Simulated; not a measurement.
Kinetic energies: the exact non-interacting value of the Kohn-Sham orbitals and orbital-free approximations, in hartree. Species: Cs4+ [Kr] 4d10 5s2 5p3; Cd [Kr] 4d10 5s2; Sc3+ [Ar]; Mo [Kr] 4d5 5s1; Si3+ [Ne] 3s1. Calculated with a radial shooting solver on a logarithmic mesh with Libxc functionals: non-relativistic Kohn-Sham, LDA (Slater exchange, Perdew-Wang correlation), spin-polarised, spherical densities, point nucleus. Every spin shell is full or empty, so the densities are truly spherical. Functionals are evaluated on that one density, not self-consistently.

functional       Cs4+       Cd     Sc3+       Mo     Si3+
exact         7542.99  5459.10  755.930  3970.41  285.451
Thomas-Fermi   7152.7   5166.9   703.73   3749.0   263.88
TF + vW         10191   7463.3   1126.4   5495.6   445.75
TF + vW/9      7490.3   5422.0   750.69   3943.1   284.09
TF + vW/5      7760.3   5626.2   788.26   4098.4   300.26
LC94           7546.0   5462.9   756.23   3973.1   285.95
APBEK          7549.6   5466.0   757.08   3975.7   286.31
revAPBEK       7562.3   5475.9   759.39   3983.5   287.43
Thakkar        7495.3   5428.7   753.91   3950.2   285.48
Pearson        7473.7   5408.4   745.25   3931.7   280.55
LKT            8936.4   6521.2   963.35   4784.4   378.53
PG1            8635.5   6293.8   922.33   4611.7   361.32
Ernzerhof      7510.1   5437.5   754.66   3955.4   286.24

Timing: 5 timed runs behind this took 0.11 to 0.23 s of wall time each (median 0.2 s), on one thread (processor not recorded).
